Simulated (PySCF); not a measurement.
Planning a spin–spin coupling job on `C#CC1=C[Se]C=C1C`.

Method: B3LYP/pcJ-1 Se:pcSseg-1 indirect spin-spin coupling, non-relativistic, gas phase (PySCF 2.14.0, density-fitted response routines). Geometry: GFN2-xTB. Work: spin–spin couplings from 13 perturbed nuclei, spin–dipole term left out, density fitting. The input is one job of a driver script: a line of settings, then coordinates in Å.

Input:
```
{"job": {"kind": "j", "xc": "B3LYP", "basis": "pcJ-1"}, "charge": 0, "multiplicity": 1}
C      2.037742    -1.972887    -0.062893
C      1.457376    -0.921524    -0.048749
C      0.750437     0.297819    -0.028979
C      1.365010     1.517808    -0.053763
Se     0.154835     2.915131    -0.018975
C     -1.173872     1.615503     0.032106
C     -0.683122     0.351379     0.019776
C     -1.516975    -0.885600     0.053000
H      2.553279    -2.886203    -0.077970
H      2.426167     1.689521    -0.089178
H     -2.212340     1.893503     0.068433
H     -1.310679    -1.499786    -0.823257
H     -1.273299    -1.477260     0.935266
H     -2.575239    -0.637874     0.073016
```

Hardware: x86-64 server, one thread, no GPU, shared host.

The basis has 290 functions.

Q: Estimate the wall time.

A: About 68 s. The SCF took 14 cycles.

Q: At this speed, how long would 1000 such jobs take on 16 cores, one job a core?

A: 1000/16 gives 63 rounds of 68 s, about 71 min of wall time and 19 core-hours, if the jobs don't slow each other.

The SCF part of the output:
```
coarse grid: 58424 points
cycle   1  E = -2671.5455353264  dE =  3.214e-01  |g| = 8.804e-01  |ddm| = 3.940e+00
cycle   2  E = -2671.4772151356  dE =  6.832e-02  |g| = 8.694e-01  |ddm| = 1.224e+00
cycle   3  E = -2671.5976133694  dE = -1.204e-01  |g| = 3.007e-01  |ddm| = 1.094e+00
cycle   4  E = -2671.6203503849  dE = -2.274e-02  |g| = 1.229e-01  |ddm| = 4.229e-01
cycle   5  E = -2671.6235618275  dE = -3.211e-03  |g| = 4.236e-02  |ddm| = 1.048e-01
cycle   6  E = -2671.6240158121  dE = -4.540e-04  |g| = 1.238e-02  |ddm| = 4.089e-02
cycle   7  E = -2671.6240491968  dE = -3.338e-05  |g| = 4.130e-03  |ddm| = 1.297e-02
cycle   8  E = -2671.6240531258  dE = -3.929e-06  |g| = 1.859e-03  |ddm| = 5.022e-03
final grid: 123768 points
cycle   9  E = -2671.6240578425  dE =  2.797e-06  |g| = 3.693e-03  |ddm| = 5.759e-03
cycle  10  E = -2671.6240436757  dE =  1.417e-05  |g| = 8.028e-03  |ddm| = 1.066e-02
cycle  11  E = -2671.6240615078  dE = -1.783e-05  |g| = 6.191e-04  |ddm| = 7.451e-03
cycle  12  E = -2671.6240615966  dE = -8.882e-08  |g| = 1.556e-04  |ddm| = 5.442e-04
cycle  13  E = -2671.6240616022  dE = -5.653e-09  |g| = 2.264e-05  |ddm| = 1.214e-04
cycle  14  E = -2671.6240616024  dE = -1.060e-10  |g| = 5.993e-06  |ddm| = 2.383e-05
converged SCF energy = -2671.6240616024
```

On the final grid dE counts from the start density on that grid.

Other jobs ran on the host; a repeat could differ by tens of per cent or more.
